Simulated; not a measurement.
Am3+, 92 electrons, occupied as [Rn] 5f6. Method: Dirac Kohn-Sham, exchange-only LDA, spin-unpolarised, spherical densities, finite nucleus; open shells fill j = l - 1/2 first; Fermi nuclear charge, rms radius 5.9048 fm; computed with a radial shooting solver on a logarithmic mesh with Libxc functionals.

X-ray form factor f0, the Fourier transform of the density (f0(0) = 92):

sin(theta)/lambda (1/angstrom),f0 (electrons)
0.05,91.076
0.1,88.484
0.15,84.685
0.2,80.243
0.25,75.649
0.3,71.236
0.4,63.488
0.5,57.162
0.6,51.877
0.8,43.398
1,36.931
1.25,30.694
1.5,25.717
2,18.663

The calculation behind this took 0.22 s on one thread (processor not recorded).
